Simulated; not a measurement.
`Cl/C=C\O[AsH2]` at its PBE0-D4/def2-TZVP geometry, where that method's forces vanish. Charge 0, multiplicity 1.

```csv
atom,x (Å),y (Å),z (Å)
Cl1,-2.428,0.920,1.100
C2,-1.496,1.060,-0.332
C3,-0.332,0.446,-0.506
O4,0.232,-0.346,0.422
As5,1.828,-1.102,0.010
H6,-1.915,1.688,-1.103
H7,0.200,0.586,-1.446
H8,1.436,-2.491,0.505
H9,2.474,-0.761,1.349
```

Task: For each bond, give half the difference of the two atoms' forces along it (eV/Å; positive pushes the atoms apart) under PBE-D4, r2SCAN-D4, B3LYP-D4, ωB97M-V in def2-TZVPP. (Estimate.)

Result: The calculation gave: 
```csv
bond,length (Å),PBE-D4,r2SCAN-D4,B3LYP-D4,ωB97M-V
Cl1–C2,1.715,0.08,0.12,0.36,0.31
C2–C3,1.328,0.37,0.14,-0.09,-0.23
C2–H6,1.079,-0.01,-0.12,-0.18,-0.13
C3–O4,1.344,0.23,0.22,0.23,0.33
C3–H7,1.089,-0.09,-0.16,-0.16,-0.11
O4–As5,1.813,0.48,0.15,0.23,-0.01
As5–H8,1.525,0.25,0.00,0.01,-0.14
As5–H9,1.525,0.25,0.00,0.01,-0.14
```

B3LYP here is the variant with VWN-RPA as its local correlation; programs differ in this.

All numbers were calculated with an electronic-structure code.

Wall times of runs on this molecule (9 atoms): PBE-D4/def2-TZVPP single point, 2.6 s; B3LYP-D4/def2-TZVPP single point, 5.5 s; wB97M-V/def2-TZVPP single point, 13 s; PBE0-D4/def2-TZVP vibrational analysis, 2.7 min. They ran on 4 threads (processor not recorded). The program was a development build.
